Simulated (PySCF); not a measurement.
Static polarisabilities and like-pair C6 coefficients by linear response at PBE0/def2-SVPD (PySCF, frozen core in the response, non-relativistic, gas phase), PBE0-D3(BJ)/def2-SVP geometries, one conformer each; atomic units unless stated.

| label | species | α | C6 |
| --- | --- | --- | --- |
| P | `CB(C)N(C)C` | 74.5 | 2343 |
| Q | `FC(F)(CC#[N+][BH3-])F` | 69.7 | 1959 |
| R | `O=CN/C([SiH3])=C/[SiH3]` | 109.1 | 4034 |
| S | `[SiH3]O[C@@H]1C[SiH2]CCO1` | 105.7 | 4472 |
| T | `FC(CC#[O+])F` | 36.4 | 676.6 |
| U | `C=CCC[NH2+][BH3-]` | 77.4 | 2450 |

Estimate the unlike-pair coefficients by the rule C6(AB) = 2·C6(AA)·C6(BB) / [C6(AA)·αB/αA + C6(BB)·αA/αB], and compare with the geometric mean, for PS, PT, PU, QT, QU, ST, SU and TU.

| pair | combination rule | geometric mean | ratio |
| --- | --- | --- | --- |
| PS | 3236 | 3237 | 1.000 |
| PT | 1253 | 1259 | 0.995 |
| PU | 2396 | 2396 | 1.000 |
| QT | 1143 | 1151 | 0.993 |
| QU | 2191 | 2191 | 1.000 |
| ST | 1726 | 1740 | 0.992 |
| SU | 3310 | 3310 | 1.000 |
| TU | 1280 | 1288 | 0.994 |

The rule is exact for one-pole polarisabilities and never exceeds the geometric mean; the two meet where both partners have the same effective excitation energy. These unlike-pair values are estimates, not computed integrals.

Cost: 6 timed runs behind this (TDDFT PBE0/def2-SVPD; inputs of 9 to 20 atoms) took 35 s to 16 min of wall time each (median 2.6 min), on one thread of Arm Neoverse N1 or Arm Neoverse V1 (where recorded). Some hosts were shared with other jobs.
